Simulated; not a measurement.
Reactions of CH$_{3}$F$_{3}$OSn (`FC(F)(F)[O][SnH3]`).

Program: an electronic-structure code. Geometries: PBE0-D4/def2-TZVP. ΔE: electronic, gas phase. CCSD(T)/CBS adds triple-zeta CCSD(T) − MP2 to the extrapolated MP2 energy (def2 sets, frozen cores). This one scheme is used for every species. Functionals use def2-TZVPP. Elements past krypton have def2 core potentials. For Se, Sn, Te outer-core shells are correlated without core-valence functions, which leaves a few kJ/mol of doubt a bond. Scalar relativity is left out up to krypton. Each species was taken in one conformer, which may not be the lowest.

```tsv
reaction	HF/CBS(def2) (kJ/mol)	PBE0-D4 (kJ/mol)	ωB97X-V (kJ/mol)
`FC(F)(F)[O][SnH3]` + `FCS` → `FC[S][SnH3]` + `OC(F)(F)F`	-8	-24	-11
`FC(F)(F)[O][SnH3]` + `C#CN` → `C#C[NH][SnH3]` + `OC(F)(F)F`	39	32	39
`FC(F)(F)[O][SnH3]` + H₂S → `[SH][SnH3]` + `OC(F)(F)F`	-17	-27	-13
`FC(F)(F)[O][SnH3]` + NH₃ → `[NH2][SnH3]` + `OC(F)(F)F`	55	49	56
`FC(F)(F)[O][SnH3]` + `CC(=N)O` → `N=C(O)[CH2][SnH3]` + `OC(F)(F)F`	74	50	62
`FC(F)(F)[O][SnH3]` + H₂Te → `FC(F)(F)[TeH]` + `[OH][SnH3]`	101	70	75
`FC(F)(F)[O][SnH3]` + `C[SeH]` → `C[Se]C(F)(F)F` + `[OH][SnH3]`	86	57	60
```

Task: Give the CCSD(T)/CBS values in the same order. (An estimate is asked.)

Result: Computed: -17, 35, -17, 54, 56, 64, 52 kJ/mol.

Largest T1 diagnostic: 0.014, for `C#C[NH][SnH3]`.

Wall-clock times of runs on species here (3 to 12 atoms): PBE0-D4/def2-TZVPP single point (17 runs), 0.25 to 3.9 s each; PBE0-D4/def2-TZVP vibrational analysis (16 runs), 1.5 s to 4 min each. They ran on 2 to 4 threads of various AMD EPYC, Arm Neoverse and Intel Xeon processors (where recorded). Some hosts were shared with other jobs. The program was a development build.
